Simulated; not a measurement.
Reaction (silylene formation by 1,1-elimination): `C[SiH](Cl)I` → `CI` + `[SiH]Cl`

Gas-phase electronic energies from the program, PBE0-D4/def2-TZVP geometries. CCSD(T)/CBS is the MP2 limit (def2-TZVPP, def2-QZVPP) plus CCSD(T) − MP2 in def2-TZVPP, frozen cores. This one scheme is used for every species. Functionals use def2-TZVPP. def2 core potentials past Kr. For I outer-core shells are correlated without core-valence functions, which leaves a few kJ/mol of doubt a bond.

`C[SiH](Cl)I`:

```xyz
8

C     0.169   -1.023   -0.186
Si    0.022    0.775    0.231
Cl   -1.195    1.007    1.866
I    -0.917    1.996   -1.659
H     0.828   -1.154   -1.047
H     0.584   -1.567    0.666
H    -0.810   -1.440   -0.427
H     1.320    1.405    0.556
```

`CI`:

Z-matrix (Å, degrees):
```
C
I 1 2.129
H 1 1.086 2 107.7
H 1 1.086 2 107.7 3 120.0
H 1 1.086 2 107.7 3 -120.0
```

`[SiH]Cl`:

```xyz
3

Si   -0.708    0.317   -0.284
Cl    1.320    0.192   -0.716
H    -0.613   -0.509    1.000
```

```
             level  ΔE (eV)
      CAM-B3LYP-D4     3.49
SCS-MP2/def2-QZVPP     3.56
```

Task: What does CCSD(T)/CBS give? (An estimate is asked.)

Result: The calculation gave: +3.51 eV. The listed levels differ from it by -0.02, 0.05 eV.

Largest T1 diagnostic among the species: 0.013.

Leaving LDA and LC-ωPBE aside and taking each functional with its dispersion term where it has one, the values, not all of them listed here, spread over 0.59 eV, from BLYP-D4 to r2SCAN0-D4. LDA lies +0.41 eV from PBE without D4. From PBE to PBE0 (25 % exact exchange), in def2-TZVPP and without D4, ΔE moves by +0.19 eV.

CCSD(T)/CBS has its own doubt, a few kJ/mol and more with outer-core shells, so smaller differences from it don't rank the levels.

Wall times of runs on species here (3 to 8 atoms): PBE0-D4/def2-TZVPP single point (3 runs), 0.6 to 2.9 s each; LC-wPBE/def2-TZVPP single point (2 runs), 0.7 to 2.2 s each; CCSD(T)/def2-TZVPP single point (3 runs), 2.2 s to 1.8 min each; CCSD(T)/def2-QZVPP single point (2 runs), 16 to 63 s each. They ran on 2 to 4 threads of Arm Neoverse V1 or Arm Neoverse V2 (where recorded). Some hosts were shared, and the program was a development build.
